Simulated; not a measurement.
Correlation energies from several functionals, in hartree. Species: Cm+ [Rn] 5f7 7s2; Ac+ [Rn] 7s2; Ac+ [Rn] 7s2. Method: non-relativistic Kohn-Sham, LDA (Slater exchange, Perdew-Wang correlation), spin-polarised, spherical densities, point nucleus; computed with a radial shooting solver on a logarithmic mesh with Libxc functionals. Every spin shell is full or empty, so the densities are truly spherical. Functionals are evaluated on that one density, not self-consistently.

functional      Cm+      Ac+      Ac+
PW92        -10.091  -9.2526  -9.2526
VWN5        -10.131  -9.2888  -9.2888
PZ          -10.095  -9.2642  -9.2642
PBEsol      -6.7097  -6.1117  -6.1117
LYP         -5.1901  -4.7862  -4.7862
PW91        -6.4394  -5.8590  -5.8590
AM05        -9.5431  -8.7299  -8.7299
OP (B88)    -5.0963  -4.6909  -4.6909
TPSS        -6.0087  -5.4600  -5.4600
revTPSS     -6.0561  -5.5072  -5.5072
r2SCAN      -6.0962  -5.5333  -5.5333
Tao-Mo      -5.8953  -5.3448  -5.3448

Timing: 3 timed runs behind this took 0.27 to 0.29 s of wall time each, on one thread (processor not recorded).
